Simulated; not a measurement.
`OBCCO` and `OCC[SiH2]Cl` differ in one atom or group.

PBE0-D4/def2-TZVP geometries, multiplicity 1. Each molecule was computed in one conformer, which needn't be the lowest.

```
                                          property  `OBCCO`
             HOMO–LUMO gap (B3LYP/def2-TZVPP) / eV     7.10
               HOMO–LUMO gap (PBE/def2-TZVPP) / eV     4.93
              HOMO–LUMO gap (PBE0/def2-TZVPP) / eV     7.61
           HOMO–LUMO gap (ωB97M-V/def2-TZVPP) / eV    11.93
size of the dipole moment (ωB97M-V/def2-TZVPP) / D     2.23
                 HOMO energy (PBE/def2-TZVPP) / eV    -6.05
```

Q: What does the change do to each property? (Best estimate.)

A: The calculation gave: 
| property | `OCC[SiH2]Cl` | shift |
| --- | --- | --- |
| HOMO–LUMO gap (B3LYP/def2-TZVPP) / eV | 7.79 | 0.69 |
| HOMO–LUMO gap (PBE/def2-TZVPP) / eV | 5.75 | 0.82 |
| HOMO–LUMO gap (PBE0/def2-TZVPP) / eV | 8.26 | 0.65 |
| HOMO–LUMO gap (ωB97M-V/def2-TZVPP) / eV | 12.37 | 0.44 |
| size of the dipole moment (ωB97M-V/def2-TZVPP) / D | 1.30 | -0.93 |
| HOMO energy (PBE/def2-TZVPP) / eV | -6.35 | -0.30 |

With PBE0 the HOMO falls by 0.26 eV and the LUMO rises by 0.39 eV, so the gap widens by about 0.65 eV. PBE moves the HOMO by -0.30 eV and ωB97M-V by -0.19 eV. Dipoles are sizes alone; their direction can turn.

B3LYP here is the variant with VWN-RPA as its local correlation; programs differ in this.

Positive LUMOs are unbound, so they and the gaps depend on the basis.

Wall times of runs on species here (12 atoms): PBE0-D4/def2-TZVPP single point (2 runs), 2.3 to 3.6 s each; wB97M-V/def2-TZVPP single point (2 runs), 9 to 14 s each; B97M-V/def2-TZVPP single point, 15 s; PBE0-D4/def2-TZVP relaxation (2 runs), 22 to 27 s each; PBE0-D4/def2-TZVP vibrational analysis, 3.6 min. They ran on 4 threads of Arm Neoverse V1 (where recorded). Some hosts were shared, so the times are rough. The program was a development build.
